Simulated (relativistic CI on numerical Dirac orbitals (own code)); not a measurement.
Calculated at this level of theory: Dirac-Coulomb-Breit CI, KLI orbitals optimised for each configuration, a model potential for QED, unscaled Slater integrals (own radial code, finite nucleus).

Configurations in the expansion (outside the closed core 1s2): 2s2, 2s.2p, 2p2, 2p.3s, 2p.3p, 2s.3s, 2s.3p, 2s.3d, 2s.4s, 2s.4p, 2s.4d, 2s.4f, 2s.5s, 2s.5p, 3s2, 2s.5d, 2s.5f, 2s.5g, 3s.3p, 3p2. Levels of other configurations are missing.

At this charge energies of transitions that change n are usually good to better than 1 %, and those within a shell (Δn = 0) to a few per cent.

Outline of the computed level scheme of Pa LXXXVIII. Lowest level of each configuration: 2s2 1S_0 at 0.0 eV; 2s.2p 3P°_0 at 257.0 eV; 2p2 3P_0 at 703.3 eV; 2s.3s 3S_1 at 18052.2 eV; 2s.3p 3P°_1 at 18165.6 eV; 2p.3s 3P°_0 at 18362.0 eV; 2p.3p 3D_1 at 18428.4 eV; 2s.3d 3D_1 at 19368.3 eV; 2s.4s 3S_1 at 24163.4 eV.

Some strong electric-dipole decays among the lowest 36 levels: 2s.3d 3D_2 → 2s.2p 3P°_1 (4.1e+15 s⁻¹); 2s.3d 3D_3 → 2s.2p 3P°_2 (3.9e+15 s⁻¹); 2s.3d 1D_2 → 2s.2p 1P°_1 (3.3e+15 s⁻¹); 2s.3d 3D_1 → 2s.2p 3P°_0 (2.6e+15 s⁻¹); 2p.3p 3P_0 → 2s.2p 3P°_1 (2.1e+15 s⁻¹); 2p.3p 3P_1 → 2s.2p 3P°_2 (1.6e+15 s⁻¹); 2s.3p 1P°_1 → 2s2 1S_0 (1.4e+15 s⁻¹); 2p.3p 3D_1 → 2s.2p 3P°_1 (1.3e+15 s⁻¹).

LS names give the leading component of a level, which can be under half, so a name can repeat, a term be missing and a line seem to break the LS rules.

Cost: the calculation behind this took 2.3 s of wall time on one thread (processor not recorded).
